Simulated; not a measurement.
Start from `[CH3][Zr]([CH3])([Cl])[Cl]` and change one element to get `[CH3][Ti]([CH3])([Cl])[Cl]`.

PBE0-D4/def2-TZVP geometries, multiplicity 1.

Elements past krypton have def2 core potentials. Scalar relativity is left out up to krypton.

```
                                      property  `[CH3][Zr]([CH3])([Cl])[Cl]`
             HOMO energy (PBE/def2-TZVPP) / eV                         -6.81
          HOMO–LUMO gap (PBE0/def2-TZVPP) / eV                          6.32
         HOMO energy (ωB97M-V/def2-TZVPP) / eV                        -10.48
           LUMO energy (B3LYP/def2-TZVPP) / eV                         -2.07
size of the dipole moment (PBE/def2-TZVPP) / D                          1.65
            HOMO energy (PBE0/def2-TZVPP) / eV                         -8.17
```

Task: Give the same properties after the change, and the shifts. (Best estimate.)

Result: Computed: 
```
                                      property  `[CH3][Ti]([CH3])([Cl])[Cl]`  shift
             HOMO energy (PBE/def2-TZVPP) / eV                         -6.98  -0.17
          HOMO–LUMO gap (PBE0/def2-TZVPP) / eV                          5.97  -0.35
         HOMO energy (ωB97M-V/def2-TZVPP) / eV                        -10.83  -0.35
           LUMO energy (B3LYP/def2-TZVPP) / eV                         -2.79  -0.72
size of the dipole moment (PBE/def2-TZVPP) / D                          1.72   0.07
            HOMO energy (PBE0/def2-TZVPP) / eV                         -8.49  -0.32
```

With PBE0 the HOMO falls by 0.32 eV and the LUMO falls by 0.67 eV, so the gap narrows by about 0.35 eV. PBE moves the HOMO by -0.17 eV and ωB97M-V by -0.35 eV. Dipoles are sizes alone; their direction can turn.

Positive LUMOs are unbound, so they and the gaps depend on the basis.

B3LYP here is the variant with VWN-RPA as its local correlation; programs differ in this.

Wall-clock times of runs on species here (11 atoms): PBE0-D4/def2-TZVPP single point (2 runs), 3 to 4.8 s each; B97M-V/def2-TZVPP single point (2 runs), 7 to 14 s each; wB97M-V/def2-TZVPP single point (2 runs), 11 to 18 s each; PBE0-D4/def2-TZVP relaxation (2 runs), 22 to 86 s each; PBE0-D4/def2-TZVP vibrational analysis (2 runs), 2.2 to 3.3 min each. They ran on 4 threads of Arm Neoverse V2 or Intel Xeon 6975P-C. The hosts were shared with other jobs. The program was a development build.
